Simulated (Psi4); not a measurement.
Input for Psi4:
```
memory 2 GB

molecule {
0 1
B     0.00335835    0.06014520    0.48001600
Cl   -0.46635317   -0.71762729    1.95747438
Cl    0.77651618    1.62152095    0.57308637
O    -0.22201043   -0.51885801   -0.66361242
Si   -0.20591187   -0.66870573   -2.29447209
H     0.45328283    0.49451383   -2.88360965
H    -1.62644918   -0.74278325   -2.61769739
H     0.54245282   -1.90590461   -2.48679731
}

set {
  basis pcseg-1
  freeze_core true
}

energy('mp2')
print_variables()
```

### Question
What does this run give for the MP2 correlation energy, nuclear repulsion energy, total energy, number of basis functions?

### Answer

```json
{
  "MP2 correlation energy": "-0.6115 Eh",
  "nuclear_repulsion_energy": "320.3951 Eh",
  "total_energy": "-1309.8939 Eh",
  "number_of_basis_functions": "97"
}
```
